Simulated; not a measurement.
The gradient vanishes at this geometry of InCl2.

```xyz
3

In     0.6314    -0.0244     0.7608
Cl     1.2662     0.3679    -1.6821
Cl    -1.8977    -0.3435     0.9213
```
Charge 0, spin multiplicity 4.

Q: Is this stationary point a minimum or a saddle point for PBE/def2-TZVP with def2 ECPs, unrestricted? Give the evidence from the Hessian.

A: Minimum. Modes (cm⁻¹): 41, 189, 225. At this level the state lies 111.7 kcal/mol above the end found at multiplicity 2. At this point <S²> = 3.75. Spin–orbit coupling is left out, which matters for heavy atoms.
